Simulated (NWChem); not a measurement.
System: BH4OCl; SMILES of its parts BCl.O

```xyz
7

B      0.8292    -0.4397     0.0000
H      1.4144    -0.6451    -1.0391
H      1.4144    -0.6451     1.0391
Cl    -0.1418     1.1276     0.0000
O     -0.3435    -1.6020     0.0000
H     -0.9079    -1.4319    -0.7711
H     -0.9079    -1.4319     0.7711
```
Atoms are numbered in this order, from 1.

All runs: NWChem. Geometry: optimised at PBE0/def2-SVP. Ions are spin-unrestricted doublets at the neutral geometry; other ion states weren't tried. Functional: LC-ωPBE (HJS hole) with def2-SVP; the question gives the range parameter ω in 1/bohr.

Problem. Estimate the computed values for range parameter (1/bohr) 0.05. Quantities: vertical ionisation energy, ΔSCF (eV); −ε(HOMO) (eV).

Solution. 
```
Item                                   Result
-------------------------------------  ------
vertical ionisation energy, ΔSCF (eV)    9.73
−ε(HOMO) (eV)                            6.75
```
